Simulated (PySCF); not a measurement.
Ac(CN)3: from a saddle point downhill

PySCF 2.14.0, RKS PBE, Ac Stuttgart RSC 1997 with ECP60, C def2-SVP, N def2-SVP; non-relativistic Hamiltonian with scalar-relativistic core potentials where named; density fitting; no spin-orbit coupling. Relaxed within the symmetry of its start, the geometry (D3h) is

```xyz
7

Ac    0.0000    0.0000    0.0000
C     2.5566    0.0000    0.0000
N     3.7378    0.0000    0.0000
C    -1.2783    2.2141    0.0000
N    -1.8689    3.2370    0.0000
C    -1.2783   -2.2141    0.0000
N    -1.8689   -3.2370    0.0000
```

and its lowest harmonic modes are -66, 39, 39, 49, 84, 84 cm⁻¹ (negative: unstable). It was moved along the lowest mode and relaxed again, within the group C3v that the move left.

**Question.** Where does it end, and how much lower?

**Answer.** In C3v, 0.076 eV lower, after 14 steps:
```xyz
7

Ac    0.0000    0.0000    0.6189
C     2.4109    0.0000   -0.1696
N     3.5822    0.0000   -0.3205
C    -1.2055    2.0879   -0.1696
N    -1.7911    3.1023   -0.3205
C    -1.2054   -2.0879   -0.1696
N    -1.7911   -3.1023   -0.3205
```

**Question.** How do the contacts change?

**Answer.** 
```tsv
contact	saddle (Å)	end (Å)
Ac1–C2 (CN)	2.557	2.537
Ac1–C4 (CN)	2.557	2.537
Ac1–C6 (CN)	2.557	2.537
```


**Question.** Is the end a minimum?

**Answer.** Yes; lowest modes 34, 37, 37, 91, 91, 107 cm⁻¹.

State: singlet.

Run times: 4 timed runs behind this (inputs of 7 atoms) needed 45 s to 2 min of wall time each, on 4 threads of Arm Neoverse V1. The hosts were shared, so the times are rough.
